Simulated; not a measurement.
Trial structure: C3H9OSi (intended: SMILES C[Si](C)(C)[O]), positions of C1 and O5 exchanged.

```xyz
14

C      0.3822     0.5987     2.1425
Si     0.1304     0.1557     0.7022
C      1.6585    -0.5120    -0.2936
C     -1.2571    -1.1661     0.3975
O     -0.4733     1.5763    -0.5102
H     -0.5559     1.2152    -1.5273
H     -1.4331     1.9227    -0.1472
H      0.2493     2.3787    -0.4495
H      2.2030    -1.1804     0.3637
H      1.3539    -1.0457    -1.1873
H      2.3035     0.3164    -0.5647
H     -1.6786    -1.0965    -0.5999
H     -2.0386    -1.0036     1.1304
H     -0.8441    -2.1594     0.5432
```
Charge 0, spin multiplicity 2.

The numbers are results of B3LYP (VWN5)/def2-TZVP, unrestricted, not measurements.

After 50 energy evaluations the energy has fallen by 184.0 kcal/mol and it ends as a complex of C3H7Si + H2O (closest contact C1···H7 2.4 Å). Against the start: No longer counted as bonds: Si2–O5 (1.96 → 3.42 Å), O5–H8 (1.08 → 3.82 Å). Newly counted as bonds: C1–H8 (3.15 → 1.07 Å). The end point (C1): minimum of the loosely bound pieces.

Final geometry:
```xyz
14

C      0.1581     1.2931     1.3840
Si     0.2536    -0.2062     0.6436
C      1.7025    -0.7097    -0.4239
C     -1.1456    -1.4442     0.6693
O     -1.2091     1.9270    -1.5923
H     -0.6998     2.6075    -2.0449
H     -0.8595     1.9061    -0.6847
H      0.1050     2.1791     1.9847
H      2.1087    -1.6704    -0.0974
H      1.3843    -0.8201    -1.4636
H      2.4943     0.0374    -0.3785
H     -1.5602    -1.5631    -0.3349
H     -1.9412    -1.1137     1.3361
H     -0.7910    -2.4230     1.0022
```

Another start of this set ends 64.5 kcal/mol lower at this level (the intended structure, SMILES C[Si](C)(C)[O]; Cs). At the end point <S²> = 0.76. Which piece holds the spin is not read from the run. Distances between the pieces and their soft modes are only loosely converged. Bonds are judged by distance (1.2 times the sum of covalent radii, 1.32 for bridging hydrogen, 1.5 where pieces are held stiffly; atoms across a flat four-ring of two O, N, S or halogen bridges, and doubly bridged s-block atoms, are not joined).
